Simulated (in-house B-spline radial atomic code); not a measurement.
A run on V²⁺ (an excited or competing configuration) that did not converge. Method: non-relativistic wB97X, spin-polarised, spherical fractional occupations, point nucleus; computed with a B-spline radial code for spherical atoms.

Command:
```bash
python run_scf.py task.json out
```
Settings:
```
Z                23
configuration    [Ar] 3d2 4f1
hamiltonian      nr
method           wb97x
spin_polarised   True
```

First and last ten iterations of the last attempt (damped for 15 steps, keeping 80 % of the old Fock matrix, then DIIS):
```
 iter        energy (Eh)    residual
    1        -933.594968    4.52e-01
    2        -939.717106    3.03e-01
    3        -940.840002    2.11e-01
    4        -941.409913    1.46e-01
    5        -941.707752    1.02e-01
    6        -941.863541    7.11e-02
    7        -941.944387    4.89e-02
    8        -941.986071    3.43e-02
    9        -942.007476    2.53e-02
   10        -942.018359    1.85e-02
  111        -942.029907    9.59e-05
  112        -942.029907    4.20e-06
  113        -942.029907    2.47e-06
  114        -942.029907    2.26e-06
  115        -942.029907    2.38e-06
  116        -942.029907    9.88e-06
  117        -942.029907    4.64e-06
  118        -942.029907    9.87e-06
  119        -942.029907    4.27e-05
  120        -942.029907    2.95e-06
 not converged after 120 iterations
```

The smallest residual met was 1.8e-06; the threshold is about 2e-07. Over the last five steps the energy moves by less than 1e-08 hartree, but the orbitals didn't meet the threshold. Run time, properties included: 13 s on 1 thread of Arm Neoverse N1, with other jobs on the host.
